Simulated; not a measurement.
Bh, configuration [Rn] 5f14 6d5 7s2. Calculated with a radial shooting solver on a logarithmic mesh with Libxc functionals: Dirac Kohn-Sham, PBE, spin-unpolarised, spherical densities, finite nucleus; open shells are shared between the two j in proportion to 2j + 1; Fermi nuclear charge, rms radius 5.97 fm (estimated from 0.836 A^(1/3) + 0.57 fm).

Unscreened Slater integrals over Kohn-Sham orbitals (hartree). Large and small components are both included.

F0(6d5/2,6d5/2): 0.39541
F2(6d5/2,6d5/2): 0.20124
F4(6d5/2,6d5/2): 0.13130
F0(6d5/2,6d3/2): 0.41365
F2(6d5/2,6d3/2): 0.21075
G2(6d5/2,6d3/2): 0.20966
G4(6d5/2,6d3/2): 0.13731
F0(6d5/2,7s1/2): 0.34231
G2(6d5/2,7s1/2): 0.13762
F0(6d5/2,5f7/2): 0.51260
F2(6d5/2,5f7/2): 0.13654
F4(6d5/2,5f7/2): 0.065689
G1(6d5/2,5f7/2): 0.051228
G3(6d5/2,5f7/2): 0.043005
G5(6d5/2,5f7/2): 0.033764
F0(6d3/2,6d3/2): 0.43458
F2(6d3/2,6d3/2): 0.22376
F0(6d3/2,7s1/2): 0.35281
G2(6d3/2,7s1/2): 0.12603
F0(6d3/2,5f7/2): 0.55503
F2(6d3/2,5f7/2): 0.16166
G3(6d3/2,5f7/2): 0.055654
G5(6d3/2,5f7/2): 0.043329
F0(7s1/2,7s1/2): 0.31275
F0(7s1/2,5f7/2): 0.40168
G3(7s1/2,5f7/2): 0.016573
F0(5f7/2,5f7/2): 1.0733
F2(5f7/2,5f7/2): 0.54115
F4(5f7/2,5f7/2): 0.35785
F6(5f7/2,5f7/2): 0.26468

Run time: the calculation behind this took 0.18 s on one thread (processor not recorded).
